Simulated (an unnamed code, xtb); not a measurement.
**C3H3Na: which of two structures lies lower**

Structure a is a singlet given by its coordinates and structure b is `CC#[C][Na]`, a singlet. Both are isolated molecules in the gas phase, relaxed with B3LYP/6-31G*.

a (Å):

```xyz
7

C    -1.1487   -0.4727   -0.0188
C    -0.7183    0.3500    0.9673
C    -0.3428    0.8598    2.0857
Na   -0.8482   -1.3722    2.5515
H    -2.1868   -0.4508   -0.3483
H    -0.4415   -0.9229   -0.7147
H    -0.0316    1.8890    2.2363
```

Close contacts (Å): C1–C2 1.35, C1–Na4 2.74, C2–C3 1.29, C2–Na4 2.34, C3–Na4 2.34, C1–H5 1.09, C1–H6 1.09, C3–H7 1.09.

b (Å):

```xyz
7

C    -0.9968   -0.1416   -0.6252
C     1.2930    1.1719   -0.0812
C     0.0489    0.4577   -0.3767
Na   -2.8576   -1.2115   -1.0696
H     1.2863    2.1923   -0.4899
H     2.1690    0.6619   -0.5063
H     1.4672    1.2608    1.0004
```

Energies in hartree; the thermal terms are from B3LYP/6-31G* harmonic frequencies (ideal gas, rigid rotor, one conformer each, 400 K, 1 atm) and include the zero-point energy:

```
                               a           b
E, CCSD(T)/def2-TZVP  −277.860572  −277.871370
   zero-point energy     0.044087     0.045867
        H(400 K) − E     0.053249     0.055434
        G(400 K) − E     0.004660     0.006521
```

**Question.** Work out ΔE, ΔE₀, ΔH and ΔG for a → b in kJ/mol (1 Eh = 2625.50 kJ/mol) and the equilibrium ratio [b]/[a].

**Answer.** 1. ΔE = −277.871370 − (−277.860572) = −0.010798 Eh = −28.35 kJ/mol.
2. ΔE₀ = ΔE + ΔZPE = −0.010798 + (+0.001780) Eh = −23.68 kJ/mol.
3. ΔH = ΔE + (+0.002185) Eh = −22.61 kJ/mol.
4. ΔG = ΔE + (+0.001861) Eh = −23.46 kJ/mol, so ΔS = (ΔH − ΔG)/T = +2.1 J/(mol K).
5. kT = 1.2667 mEh, so K = [b]/[a] = exp(−ΔG/kT) = exp(+7.06) ≈ 1.2 × 10^3.

Structure b is favoured at this temperature. An error of 4 kJ/mol in ΔG would change K by a factor of 3.3. Mirror images and further conformers aren't counted.

Other levels gave ΔE = −14.8 (B3LYP/6-31G*); −39.5 (HF/def2-TZVP); −31.7 (MP2/def2-TZVP) kJ/mol. The correlated steps freeze 4 core orbitals; the last core shell of Na is correlated, in a basis made for valence electrons. Programs: unnamed code.

The unnamed code was a development build.
